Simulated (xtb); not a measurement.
C4H12AlN2 (SMILES C[N](C)[Al][N](C)C), doublet, at a GFN2-xTB geometry (such geometries of metal compounds can be far from the true shape) (the spin is typed, not shown lowest); GFN2-xTB in xtb.

The xtb input:
```
$ xtb mol.xyz --gfn 2 --uhf 1 --etemp 5000 --json

# file mol.xyz
19

Al    -0.77400190    -0.09563900    -0.20362177
N     -0.24218619     1.63728664    -0.04041159
C     -0.88518620     2.72949024    -0.74749863
C      0.87059856     2.09110412     0.76983589
H     -1.27488723     3.48063640    -0.05002821
H     -0.18730929     3.23012582    -1.42984491
H     -1.71644896     2.32762751    -1.33204292
H      1.64875133     2.56056482     0.15527260
H      0.54411526     2.82192820     1.51967494
H      1.30118226     1.23093388     1.28334899
N      0.14904019    -1.64879616     0.01590706
C     -0.48795083    -2.89916095     0.38625844
C      1.58498074    -1.78768221    -0.12383049
H     -0.30737920    -3.67614803    -0.36622903
H     -0.11576717    -3.26757525     1.35011259
H     -1.56488558    -2.73308329     0.46880066
H      2.05071581    -2.10344278     0.81797056
H      1.83969778    -2.52737403    -0.89254956
H      2.00160812    -0.82282692    -0.41446220
```

Output, abridged:

```
   ID    Z sym.   atoms
    1   13 Al     1
    2    7 N      2, 11
    3    6 C      3, 4, 12, 13
    4    1 H      5-10, 14-19

           -------------------------------------------------
          |                Calculation Setup                |
           -------------------------------------------------

           -------------------------------------------------
          |                 G F N 2 - x T B                 |
           -------------------------------------------------

          ...................................................
          :                      SETUP                      :
          :.................................................:
          :  # basis functions                  46          :
          :  # atomic orbitals                  45          :
          :  # shells                           27          :
          :  # electrons                        41          :
          :  max. iterations                   250          :
          :  Hamiltonian                  GFN2-xTB          :
          :  restarted?                      false          :
          :  GBSA solvation                  false          :
          :  PC potential                    false          :
          :  electronic temp.         5000.0000000     K    :
          :  accuracy                    1.0000000          :
          :  -> integral cutoff          0.2500000E+02      :
          :  -> integral neglect         0.1000000E-07      :
          :  -> SCF convergence          0.1000000E-05 Eh   :
          :  -> wf. convergence          0.1000000E-03 e    :
          :  Broyden damping             0.4000000          :
          :  net charge                          0          :
          :  unpaired electrons                  1          :
          ...................................................

 iter      E             dE          RMSdq      gap      omega  full diag
   1    -21.7477027 -0.217477E+02  0.550E+00    2.60       0.0  T
   2    -21.8060868 -0.583841E-01  0.233E+00    3.02       1.0  T
   3    -21.8256052 -0.195184E-01  0.169E+00    3.22       1.0  T
   4    -21.8335464 -0.794126E-02  0.603E-01    3.42       1.0  T
   5    -21.8335828 -0.363500E-04  0.237E-01    3.41       1.0  T
   6    -21.8336028 -0.199918E-04  0.163E-01    3.37       1.0  T
   7    -21.8336095 -0.674605E-05  0.784E-02    3.37       1.0  T
   8    -21.8336337 -0.242211E-04  0.134E-02    3.37       1.7  T
   9    -21.8336338 -0.962431E-07  0.284E-03    3.37       8.1  T
  10    -21.8336338  0.667191E-08  0.183E-03    3.37      12.6  T
  11    -21.8336339 -0.148161E-07  0.400E-04    3.37      57.4  T
  12    -21.8336339 -0.855639E-09  0.194E-04    3.37     118.3  T

   *** convergence criteria satisfied after 12 iterations ***

         :::::::::::::::::::::::::::::::::::::::::::::::::::::
         ::                     SUMMARY                     ::
         :::::::::::::::::::::::::::::::::::::::::::::::::::::
         :: total energy             -21.569518815079 Eh    ::
         :: gradient norm              0.019273826085 Eh/a0 ::
         :: HOMO-LUMO gap              3.372203653683 eV    ::
         ::.................................................::
         :: SCC energy               -21.833597366580 Eh    ::
         :: -> isotropic ES            0.027460505786 Eh    ::
         :: -> anisotropic ES          0.008472758620 Eh    ::
         :: -> anisotropic XC          0.016795746021 Eh    ::
         :: -> dispersion             -0.011972396597 Eh    ::
         :: repulsion energy           0.264078551502 Eh    ::
         :: add. restraining           0.000000000000 Eh    ::
         :: total charge              -0.000000000016 e     ::
         :::::::::::::::::::::::::::::::::::::::::::::::::::::

           -------------------------------------------------
          |                Property Printout                |
           -------------------------------------------------

[...]
      -------------------------------------------------------------
                  HL-Gap            0.1239262 Eh            3.3722 eV
             Fermi-level           -0.2642889 Eh           -7.1917 eV

     #   Z          covCN         q      C6AA      α(0)
     1  13 Al       1.742     0.251   192.408    33.906
     2   7 N        2.598    -0.261    26.781     7.686
     3   6 C        3.743    -0.021    21.018     6.540
     4   6 C        3.734    -0.018    20.982     6.538
     5   1 H        0.924     0.027     2.623     2.533
     6   1 H        0.924     0.026     2.651     2.546
     7   1 H        0.924     0.036     2.501     2.473
     8   1 H        0.924     0.022     2.701     2.570
     9   1 H        0.924     0.025     2.654     2.547
    10   1 H        0.924     0.037     2.486     2.465
    11   7 N        2.598    -0.261    26.781     7.686
    12   6 C        3.743    -0.021    21.018     6.540
    13   6 C        3.734    -0.018    20.982     6.538
    14   1 H        0.924     0.027     2.623     2.533
    15   1 H        0.924     0.026     2.651     2.546
    16   1 H        0.924     0.036     2.501     2.473
    17   1 H        0.924     0.022     2.701     2.570
    18   1 H        0.924     0.025     2.654     2.547
    19   1 H        0.924     0.037     2.486     2.465

 Mol. C6AA /au·bohr⁶  :       3691.403289
 Mol. C8AA /au·bohr⁸  :     116517.744999
 Mol. α(0) /au        :        105.703917

Wiberg/Mayer (AO) data.
largest (>0.10) Wiberg bond orders for each atom

 ---------------------------------------------------------------------------
     #   Z sym  total        # sym  WBO       # sym  WBO       # sym  WBO
 ---------------------------------------------------------------------------
     1  13 Al   2.407 --    11 N    1.083     2 N    1.083
     2   7 N    3.166 --     1 Al   1.083     3 C    1.018     4 C    1.017
     3   6 C    3.984 --     2 N    1.018     5 H    0.973     6 H    0.973
                             7 H    0.971
     4   6 C    3.984 --     2 N    1.017     8 H    0.973     9 H    0.973
                            10 H    0.972
     5   1 H    0.991 --     3 C    0.973
     6   1 H    0.991 --     3 C    0.973
     7   1 H    0.998 --     3 C    0.971
     8   1 H    0.991 --     4 C    0.973
     9   1 H    0.991 --     4 C    0.973
    10   1 H    0.998 --     4 C    0.972
    11   7 N    3.166 --     1 Al   1.083    12 C    1.018    13 C    1.017
    12   6 C    3.984 --    11 N    1.018    14 H    0.973    15 H    0.973
                            16 H    0.971
    13   6 C    3.984 --    11 N    1.017    17 H    0.973    18 H    0.973
                            19 H    0.972
    14   1 H    0.991 --    12 C    0.973
    15   1 H    0.991 --    12 C    0.973
    16   1 H    0.998 --    12 C    0.971
    17   1 H    0.991 --    13 C    0.973
    18   1 H    0.991 --    13 C    0.973
    19   1 H    0.998 --    13 C    0.972
 ---------------------------------------------------------------------------

Topologies differ in total number of bonds
Writing topology from bond orders to xtbtopo.mol

molecular dipole:
                 x           y           z       tot (Debye)
 q only:       -0.169      -0.021      -0.044
   full:        0.043       0.005       0.011       0.115
molecular quadrupole (traceless):
                xx          xy          yy          xz          yz          zz
 q only:        1.172       0.299      -0.032       0.725      -0.463      -1.140
  q+dip:       -0.872      -0.355       2.643       0.280      -0.287      -1.771
   full:        0.290       0.053       1.628       0.724      -0.737      -1.918

           -------------------------------------------------
          | TOTAL ENERGY              -21.569518815079 Eh   |
          | GRADIENT NORM               0.019273826085 Eh/α |
          | HOMO-LUMO GAP               3.372203653683 eV   |
           -------------------------------------------------

normal termination of xtb
```
